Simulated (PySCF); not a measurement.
**Two-component Hartree-Fock for Cf⁶⁶⁺ (californium, charge +66)**

Start: [Ar] 3d10 4s2 4p2; 4p1/2 filled at m_j = -1/2, +1/2. Calculated with PySCF 2.14 in an uncontracted even-tempered set (15 s from 13 bohr⁻², ratio 2.8; 14 p from 17 bohr⁻², ratio 2.8; 8 d from 29 bohr⁻², ratio 2.8; 4 f from 67 bohr⁻², ratio 3): generalised Hartree-Fock with the X2C-1e Hamiltonian and a Gaussian nucleus; one run each with spin-orbit coupling (SO) switched off, then screened by Boettger's factors.

| spinor shell | electrons | ε, spin-free (eV) | ε, screened SO (eV) | weight of nominal j (screened SO) | rms radius, screened SO (bohr) |
| --- | --- | --- | --- | --- | --- |
| 1s1/2 | 2 | -140136.8 | -140003.8 | 1.000 | 0.0138 |
| 2s1/2 | 2 | -30440.2 | -30392.8 | 1.000 | 0.0560 |
| 2p1/2 | 2 | -25568.7 | -29513.3 | 1.000 | 0.0466 |
| 2p3/2 | 4 | -25568.7 | -24224.9 | 1.000 | 0.0569 |
| 3s1/2 | 2 | -10834.4 | -10814.6 | 1.000 | 0.142 |
| 3p1/2 | 2 | -9468.9 | -10432.8 | 1.000 | 0.134 |
| 3p3/2 | 4 | -9468.9 | -9121.7 | 1.000 | 0.153 |
| 3d3/2 | 4 | -8409.3 | -8554.2 | 1.000 | 0.131 |
| 4s1/2 | 2 | -5240.1 | -5233.6 | 1.000 | 0.293 |
| 4p1/2 | 2 | -4774.3 | -5087.2 | 1.000 | 0.282 |

Task: Where does 3d5/2 lie, and what is the 3d spin-orbit splitting (screened SO)?

Result: At -8294.3 eV, 259.94 eV above 3d3/2.

| quantity | spin-free | screened SO |
| --- | --- | --- |
| E (hartree) | -29018.26183 | -29168.04841 |
| M_J | 0 | 0 |
| ⟨J²⟩ | 2.000 | 0.000 |
| ⟨L²⟩ | 2.000 | 1.476 |
| ⟨S²⟩ | 2.000 | 1.476 |

Breit and QED terms are absent; they matter most for the inner s and p1/2 levels.

Densities and radii are taken from the X2C orbitals without a picture-change correction, which distorts them close to the nucleus.

Without spin-orbit coupling the j labels of p, d and f shells carry no meaning; the spin-free column gives the mean over the occupied spinors of each nl shell.

Run times: of two timed runs behind this, the shorter needed 9.2 s of wall time and the longer 17 s, on one thread of Arm Neoverse V1. The hosts were shared with other jobs. Work shared with other runs, such as the integrals, isn't counted.
